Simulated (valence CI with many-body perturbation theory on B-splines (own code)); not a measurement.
# E1 transitions of Fl³¹⁺

Computed by relativistic CI+MBPT: five valence electrons over a frozen Dirac-Fock core [Xe] 4f14 5d10, a basis of 7 s, 7 p, 7 d, 7 f, 4 g, 2 h functions for each j, with the one-electron correlation potential Σ1, the two-electron term Σ2, the three-electron term Σ3, Breit, model QED; selected CI, second order for the rest, scaled by the run's own slope (own B-spline code, finite nucleus).

No measured spectrum was set against this ion. As an estimate, large intervals hold to a few tenths of a per cent, small ones and those within an open d or f shell to about a per cent. Among the levels kept, up to 1100 cm⁻¹ of a level comes from second order outside the variational space, and about a tenth of that is noise between levels of different J, which matters for small intervals. The start configuration was taken from a lighter ion of the sequence.

Lines 151 to 200 of 530 in falling wavelength, among levels below 267090 cm⁻¹, chosen from the strongest by gf and those to the six lowest levels. Wavelengths and rates use the calculated energies. Electric multipoles are in the length gauge, E1 and E2 with the static RPA response of the core. Weak lines are less certain than strong ones. Lines between different terms over intervals too small for the method are left out, as are lines whose strength nearly cancels. Where a level lies close to another of its J and parity, the split of strength between their lines is uncertain. The highest levels of a list are the least certain.

Levels are named by their leading jj configuration (3d3/2^4 stands for four electrons in 3d with j = 3/2), which in mixed levels can hold well under half, so a name can repeat and another be missing. Letters in brackets count levels of one name in rising energy.

| λ vac (Å) | Upper | Lower | A (s⁻¹) | S (a.u.) |
| --- | --- | --- | --- | --- |
| 1311 | (5f5/2^3 5f7/2^2) J=7/2 [a] | (5f5/2^4 6s) J=9/2 | 1.24e+03 | 1.10e-05 |
| 1310 | (5f5/2^2 5f7/2^2 6s) J=11/2 [d] | (5f5/2^3 5f7/2^2) J=13/2 [c] | 1.06e+04 | 1.41e-04 |
| 1308 | (5f5/2^2 5f7/2^2 6s) J=11/2 [c] | (5f5/2^3 5f7/2^2) J=9/2 [b] | 6.62e+03 | 8.78e-05 |
| 1305 | (5f5/2^2 5f7/2^2 6s) J=13/2 [f] | (5f5/2^3 5f7/2^2) J=15/2 [c] | 1.87e+04 | 2.87e-04 |
| 1300 | (5f5/2^2 5f7/2^2 6s) J=11/2 [b] | (5f5/2^3 5f7/2^2) J=11/2 [a] | 4.82e+03 | 6.27e-05 |
| 1297 | (5f5/2^2 5f7/2^2 6s) J=5/2 [g] | (5f5/2^3 5f7/2^2) J=7/2 [f] | 1.85e+04 | 1.19e-04 |
| 1296 | (5f5/2^2 5f7/2 6s^2) J=7/2 | (5f5/2^3 5f7/2 6s) J=7/2 [d] | 1.12e+04 | 9.65e-05 |
| 1283 | (5f5/2^2 5f7/2^2 6s) J=11/2 [g] | (5f5/2^3 5f7/2^2) J=11/2 [d] | 1.04e+04 | 1.29e-04 |
| 1282 | (5f5/2^2 5f7/2^2 6s) J=7/2 [e] | (5f5/2^3 5f7/2^2) J=9/2 [d] | 8.20e+03 | 6.83e-05 |
| 1275 | (5f5/2^2 5f7/2^2 6s) J=9/2 [h] | (5f5/2^3 5f7/2^2) J=11/2 [d] | 6.68e+03 | 6.83e-05 |
| 1273 | (5f5/2^2 5f7/2^3) J=7/2 [b] | (5f5/2^3 5f7/2 6s) J=5/2 [d] | 1.05e+04 | 8.56e-05 |
| 1272 | (5f5/2^2 5f7/2^2 6s) J=19/2 [a] | (5f5/2^3 5f7/2^2) J=17/2 [a] | 1.14e+04 | 2.32e-04 |
| 1267 | (5f5/2^3 5f7/2 6s) J=5/2 [e] | (5f5/2^4 5f7/2) J=3/2 [b] | 4.69e+04 | 2.82e-04 |
| 1262 | (5f5/2^2 5f7/2^2 6s) J=13/2 [d] | (5f5/2^3 5f7/2^2) J=11/2 [b] | 1.16e+04 | 1.61e-04 |
| 1261 | (5f5/2^2 5f7/2^2 6s) J=9/2 [g] | (5f5/2^3 5f7/2^2) J=11/2 [c] | 5.86e+03 | 5.79e-05 |
| 1257 | (5f5/2^2 5f7/2^2 6s) J=13/2 [e] | (5f5/2^3 5f7/2^2) J=11/2 [c] | 8.53e+03 | 1.17e-04 |
| 1255 | (5f5/2^2 5f7/2^3) J=15/2 [b] | (5f5/2^3 5f7/2 6s) J=13/2 [b] | 5.33e+03 | 8.31e-05 |
| 1250 | (5f5/2^2 5f7/2^2 6s) J=3/2 [e] | (5f5/2^3 5f7/2^2) J=3/2 [b] | 1.66e+04 | 6.40e-05 |
| 1249 | (5f5/2^3 5f7/2 6s) J=1/2 [b] | (5f5/2^4 5f7/2) J=3/2 [b] | 1.12e+05 | 2.15e-04 |
| 1246 | (5f5/2^3 5f7/2^2) J=9/2 [a] | (5f5/2^4 6s) J=7/2 | 1.05e+03 | 1.00e-05 |
| 1244 | (5f5/2^4 6s) J=3/2 | (5f5/2^5) J=5/2 | 5.66e+04 | 2.15e-04 |
| 1242 | (5f5/2^3 5f7/2 6s) J=5/2 [a] | (5f5/2^4 5f7/2) J=7/2 [a] | 1.92e+04 | 1.09e-04 |
| 1241 | (5f5/2^2 5f7/2^2 6s) J=9/2 [a] | (5f5/2^3 5f7/2^2) J=9/2 [a] | 5.73e+03 | 5.41e-05 |
| 1239 | (5f5/2^3 5f7/2 6s) J=9/2 [d] | (5f5/2^4 5f7/2) J=7/2 [b] | 8.28e+03 | 7.77e-05 |
| 1233 | (5f5/2^3 5f7/2 6s) J=7/2 [d] | (5f5/2^4 5f7/2) J=9/2 [b] | 4.53e+04 | 3.35e-04 |
| 1233 | (5f5/2^3 5f7/2 6s) J=13/2 [c] | (5f5/2^4 5f7/2) J=11/2 [b] | 1.23e+04 | 1.59e-04 |
| 1227 | (5f5/2^3 6s^2) J=9/2 | (5f5/2^4 6s) J=9/2 | 5.69e+03 | 5.19e-05 |
| 1220 | (5f5/2^3 5f7/2 6s) J=11/2 [d] | (5f5/2^4 5f7/2) J=11/2 [b] | 2.29e+04 | 2.46e-04 |
| 1219 | (5f5/2^2 5f7/2^2 6s) J=9/2 [f] | (5f5/2^3 5f7/2^2) J=9/2 [c] | 1.00e+04 | 8.98e-05 |
| 1215 | (5f5/2^2 5f7/2^3) J=7/2 [e] | (5f5/2^3 5f7/2 6s) J=9/2 [d] | 1.02e+04 | 7.23e-05 |
| 1213 | (5f5/2^3 5f7/2 6s) J=3/2 [b] | (5f5/2^4 5f7/2) J=1/2 | 3.76e+04 | 1.32e-04 |
| 1208 | (5f5/2^2 5f7/2^2 6s) J=9/2 [h] | (5f5/2^3 5f7/2^2) J=7/2 [d] | 6.26e+03 | 5.44e-05 |
| 1204 | (5f5/2^2 5f7/2^3) J=11/2 [d] | (5f5/2^3 5f7/2 6s) J=11/2 [c] | 1.17e+04 | 1.20e-04 |
| 1192 | (5f5/2^3 5f7/2 6s) J=5/2 [b] | (5f5/2^4 5f7/2) J=5/2 [a] | 7.52e+03 | 3.77e-05 |
| 1188 | (5f5/2^3 5f7/2 6s) J=11/2 [c] | (5f5/2^4 5f7/2) J=9/2 [a] | 2.78e+04 | 2.75e-04 |
| 1188 | (5f5/2^2 5f7/2^2 6s) J=11/2 [c] | (5f5/2^3 6s^2) J=9/2 | 5.50e+03 | 5.45e-05 |
| 1184 | (5f5/2^2 5f7/2^2 6s) J=21/2 | (5f5/2^3 5f7/2^2) J=21/2 | 4.70e+04 | 8.46e-04 |
| 1182 | (5f5/2^2 5f7/2^2 6s) J=13/2 [a] | (5f5/2^4 5f7/2) J=11/2 [b] | 1.70e+04 | 1.94e-04 |
| 1179 | (5f5/2^3 5f7/2 6s) J=9/2 [b] | (5f5/2^4 5f7/2) J=7/2 [a] | 3.20e+03 | 2.59e-05 |
| 1172 | (5f5/2^2 5f7/2^2 6s) J=11/2 [f] | (5f5/2^3 5f7/2^2) J=11/2 [c] | 2.06e+04 | 1.97e-04 |
| 1169 | (5f5/2^4 6s) J=5/2 | (5f5/2^5) J=5/2 | 3.88e+04 | 1.84e-04 |
| 1168 | (5f5/2^2 5f7/2^2 6s) J=11/2 [b] | (5f5/2^3 5f7/2^2) J=9/2 [a] | 1.03e+04 | 9.70e-05 |
| 1168 | (5f5/2^3 5f7/2 6s) J=7/2 [e] | (5f5/2^4 5f7/2) J=5/2 [b] | 1.74e+04 | 1.09e-04 |
| 1167 | (5f5/2^2 5f7/2^2 6s) J=13/2 [f] | (5f5/2^3 5f7/2^2) J=11/2 [c] | 2.26e+04 | 2.48e-04 |
| 1165 | (5f5/2^3 5f7/2^2) J=7/2 [b] | (5f5/2^4 6s) J=9/2 | 2.30e+03 | 1.43e-05 |
| 1162 | (5f5/2^2 5f7/2^2 6s) J=21/2 | (5f5/2^3 5f7/2^2) J=19/2 | 2.66e+04 | 4.53e-04 |
| 1153 | (5f5/2^2 5f7/2^2 6s) J=7/2 [h] | (5f5/2^3 5f7/2^2) J=7/2 [d] | 9.46e+03 | 5.72e-05 |
| 1150 | (5f5/2^3 5f7/2 6s) J=7/2 [b] | (5f5/2^4 5f7/2) J=7/2 [a] | 2.09e+04 | 1.26e-04 |
| 1149 | (5f5/2^2 5f7/2^2 6s) J=3/2 [e] | (5f5/2^3 5f7/2^2) J=5/2 [b] | 7.51e+04 | 2.25e-04 |
| 1148 | (5f5/2^2 5f7/2^2 6s) J=7/2 [d] | (5f5/2^3 5f7/2^2) J=9/2 [b] | 2.05e+04 | 1.23e-04 |

Time and hardware: the calculation behind this took 20 min of wall time on one thread of Intel Xeon at 2.3 GHz. The host was shared, so the time is rough.
